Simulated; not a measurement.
Molecule: C$_{2}$H$_{9}$OSi$_{2}$, net charge -1, singlet state. SMILES: C[SiH-]O[SiH2]C
Geometry: optimised at B3LYP-D3(BJ)/def2-TZVP.

Parts of the frozen-core correlation energy in STO-3G (hartree). Frozen orbitals: 13; correlated occupied orbitals by spin: 16 and 16; virtual: 13 and 13.

| term | value |
|---|---|
| reference (HF) | -724.97844 |
| MP2 opposite-spin | -0.18841 |
| MP2 same-spin | -0.02443 |
| CCSD correlation | -0.27823 |
| (T) | -0.00490 |
| T1 diagnostic | 0.010 |
| largest doubles amplitude | 0.054 |
